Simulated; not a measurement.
`CO[Si](F)(Cl)Cl` + H₂ → `CO[SiH](Cl)Cl` + H–F at 400 K and 1 bar (hydrogenolysis of the Si–F bond).

Gas-phase electronic energies from the program, PBE0-D4/def2-TZVP geometries. CCSD(T)/CBS adds triple-zeta CCSD(T) − MP2 to the extrapolated MP2 energy (def2 sets, frozen cores). This one scheme is used for every species. One conformer a species, not always the lowest.

| species | CCSD(T)/CBS energy (Eh) | H − E (kJ/mol) | S (J/(mol·K)) |
| --- | --- | --- | --- |
| `CO[Si](F)(Cl)Cl` | -1423.67729 | 166.4 | 415.5 |
| H₂ | -1.17544 | 38.0 | 139.0 |
| `CO[SiH](Cl)Cl` | -1324.41131 | 177.6 | 392.5 |
| H–F | -100.39570 | 36.5 | 182.2 |

H − E and S are ideal-gas, rigid-rotor, harmonic terms from PBE0-D4/def2-TZVP, for one conformer and one mirror image of each species. For small species the MP2-based limit differs from directly extrapolated CCSD(T) by up to some mEh (0.8 for H₂); such offsets cancel only in part. 1 Eh = 2625.50 kJ/mol, R = 8.31446 J/(mol·K).

**Question.** By hand: ΔE, ΔH, ΔS and ΔG.

**Answer.** ΔE = (-1324.41131) + (-100.39570) − (-1423.67729) − (-1.17544) = 0.04572 Eh = 120.0 kJ/mol. Δ(H − E) = 177.6 + 36.5 − 166.4 − 38.0 = 9.7, so ΔH = 129.7 kJ/mol. ΔS = 392.5 + 182.2 − 415.5 − 139.0 = 20.2 J/(mol·K). ΔG = 129.7 − 400 × (20.2)/1000 = 121.6 kJ/mol.

**Question.** By hand: the equilibrium constant, and the temperature at which ΔG would vanish if ΔH and ΔS stayed fixed.

**Answer.** log₁₀ K = −ΔG/(RT ln 10) = -15.9. ΔG = 0 at ΔH/ΔS = 6421 K, far beyond where these terms or the molecules hold.

ΔH outweighs TΔS. A doubt of 5 kJ/mol in ΔE shifts log₁₀ K by 0.7 here. Other conformers and mirror images would add mixing entropy, several J/(mol·K) or more a flexible species. Modes under 60 cm⁻¹, often nearly free rotors, make the harmonic entropy too high. These are equilibria of isolated gas molecules and say nothing of rates. Largest T1 diagnostic: 0.010 (customary marks: 0.02 for closed shells, 0.045 for open ones).

Wall-clock times of runs on species here (2 to 9 atoms): PBE0-D4/def2-TZVP relaxation (4 runs), 0.15 to 27 s each; PBE0-D4/def2-TZVP vibrational analysis (4 runs), 0.15 s to 2.3 min each. They ran on 2 to 4 threads of Arm Neoverse V1 (where recorded). Some hosts were shared, so the times are rough. The program was a development build.
